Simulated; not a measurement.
The numbers below are computed, except where a source is named.
Valence configurations of neutral dubnium (all share [Rn]). Level of theory: Dirac Kohn-Sham, BLYP, spin-unpolarised, spherical densities, finite nucleus; open shells are shared between the two j in proportion to 2j + 1; Fermi nuclear charge, rms radius 5.96 fm (estimated from 0.836 A^(1/3) + 0.57 fm) (a radial shooting solver on a logarithmic mesh with Libxc functionals). Energies are relative to 5f14 6d3 7s2; eigenvalues in eV.

valence           E (eV)  e(5f5/2)  e(5f7/2)  e(6d3/2)  e(6d5/2)  e(7p1/2)
5f14 6d3 7s2       0.000   -24.628   -21.296    -3.541    -2.423         -
5f14 6d4 7s1       3.488   -23.768   -20.438    -3.116    -2.069         -
5f14 6d2 7s2 7p1   2.124   -27.588   -24.253    -5.686    -4.404    -3.168
5f12 6d4 7s1 7p2  58.897   -40.313   -36.732    -9.504    -7.733    -4.300
5f14 6d3 7s1 7p1   5.172   -26.381   -23.048    -5.019    -3.819    -2.990
5f14 6d3 7p2      10.778   -27.991   -24.656    -6.335    -5.063    -3.761
5f13 6d3 7s1 7p2  31.270   -34.779   -31.320    -8.300    -6.735    -4.148
5f13 6d4 7s2      22.029   -29.905   -26.451    -4.520    -3.181         -
5f13 6d2 7s2 7p2  29.496   -36.359   -32.896    -9.222    -7.566    -4.409
5f13 6d4 7p2      33.421   -33.339   -29.883    -7.465    -5.986    -3.916

NIST lists [Rn] 5f14 6d3 7s2 as the ground configuration; this level of theory agrees among the configurations tried. The energies are those of spherical spin-averaged densities, not of single terms.

Run times: 10 timed runs behind this needed 0.2 to 0.22 s of wall time each (median 0.21 s), on one thread of Arm Neoverse V2. The hosts were shared with other jobs.
